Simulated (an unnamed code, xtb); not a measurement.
One start, two levels: C4H11Ge (intended: SMILES [CH2]C(C)[CH2][GeH3]), bond C4-H13 stretched by 0.5 A.

```xyz
16

C      0.6698    -1.9586     0.5779
C     -0.1143    -0.8203     0.0737
C     -1.1466    -0.3388     1.0862
C      0.8551     0.3282    -0.2967
Ge    -0.0349     1.8672    -1.1666
H      0.8215    -2.0927     1.6317
H      1.2902    -2.5185    -0.0956
H     -0.6293    -1.1114    -0.8541
H     -1.8412    -1.1398     1.3314
H     -0.6561    -0.0114     2.0012
H     -1.7131     0.4993     0.6774
H      1.3764     0.6631     0.6020
H      1.9667    -0.2358    -1.2888
H     -0.6157     2.8423    -0.1898
H      0.9202     2.6257    -2.0340
H     -1.1489     1.4017    -2.0566
```
Charge 0, spin multiplicity 2.

With GFN2-xTB in xtb the first stationary point (minimum) lies 35.5 kcal/mol below the start; the intended bonds are there; point group C1.

### Question
What does B3LYP (VWN5)/def2-TZVP, unrestricted (unnamed code) give from the same start?

### Answer
The same connectivity: the first stationary point (minimum) lies 42.3 kcal/mol below the start; the intended bonds are there; point group C1.
Bond lengths (Å): C1–C2 1.491, C1–H6 1.083, C1–H7 1.083, C2–C3 1.532, C2–C4 1.554, C2–H8 1.098, C3–H9 1.091, C3–H10 1.094, C3–H11 1.092, C4–Ge5 1.984, C4–H12 1.094, C4–H13 1.093, Ge5–H14 1.541, Ge5–H15 1.542 (the first ones only); angles (°): C2–C1–H6 120.8, C2–C1–H7 120.7, H6–C1–H7 117.8, C1–C2–C3 111.4, C1–C2–C4 109.8, C1–C2–H8 108.1, C3–C2–C4 112.1, C3–C2–H8 108.3, C4–C2–H8 107.0, C2–C3–H9 110.8, C2–C3–H10 110.6, C2–C3–H11 111.9, H9–C3–H10 107.9, H9–C3–H11 107.8 (the first ones only). GFN2-xTB: This xTB method has no spin polarisation; the multiplicity only sets the occupations.
B3LYP (VWN5): Another start of this set ends 13.6 kcal/mol lower at this level ([CH2][Ge@@H]([CH3])[CH2]C; C1).
B3LYP (VWN5): <S²> = 0.75. Bonds are judged by distance (1.2 times the sum of covalent radii, 1.32 for bridging hydrogen, 1.5 where pieces are held stiffly; atoms across a flat four-ring of two O, N, S or halogen bridges, and doubly bridged s-block atoms, are not joined).
